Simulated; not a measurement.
Reactions of CH₈BNSi (`CBN[SiH3]`).

Isolated molecules relaxed with PBE0-D4/def2-TZVP; ΔE leaves out vibrations. CCSD(T)/CBS is the MP2 limit (def2-TZVPP, def2-QZVPP) plus CCSD(T) − MP2 in def2-TZVPP, frozen cores. This one scheme is used for every species. DFT in def2-TZVPP. For As, Ge, Se outer-core shells are correlated without core-valence functions, which leaves a few kJ/mol of doubt a bond. Scalar relativity is left out up to krypton. Each species was taken in one conformer, which may not be the lowest. Close contacts that the SMILES don't draw, and that count in the energies: S···B 2.24 Å in `CBC(C)=S`.

```csv
reaction,ωB97X-V (kJ/mol),HF/CBS(def2) (kJ/mol)
`CBN[SiH3]` + `N[SiH]([SiH3])Cl` → `CB[SiH]([SiH3])Cl` + `NN[SiH3]`,375,396
`CBN[SiH3]` → `BCN[SiH3]`,217,214
`CBN[SiH3]` + `C[NH][GeH2][CH3]` → `C[NH][GeH2][SiH3]` + `CBNC`,84,98
`CBN[SiH3]` → `CNB[SiH3]`,121,138
`CBN[SiH3]` + `CC[AsH][SiH3]` → `[SiH3]C[AsH][SiH3]` + `CBNC`,64,73
`CBN[SiH3]` + `C#CBN` → `CBBN` + `C#CN[SiH3]`,252,259
`CBN[SiH3]` + `CC([SiH3])=S` → `CBC(C)=S` + `[SiH3]N[SiH3]`,43,49
`CBN[SiH3]` → `C[SiH2]BN`,60,79
`CBN[SiH3]` → `BN(C)[SiH3]`,76,77
`CBN[SiH3]` + H₂Se → `[SiH3]NB[SeH]` + CH₄,-66,-65
```

Question: Give the CCSD(T)/CBS values in the same order. (Estimate.)

Answer: the program gave: 390, 224, 89, 126, 66, 268, 44, 62, 77, -72 kJ/mol.

Largest T1 diagnostic: 0.018, for `CBC(C)=S`.

Wall times of runs on species here (3 to 13 atoms): PBE0-D4/def2-TZVPP single point (22 runs), 0.25 to 7 s each; PBE0-D4/def2-TZVP vibrational analysis (17 runs), 1.7 s to 3.8 min each. They ran on 2 to 4 threads of various AMD EPYC, Arm Neoverse and Intel Xeon processors (where recorded). Some hosts were shared with other jobs. The program was a development build.
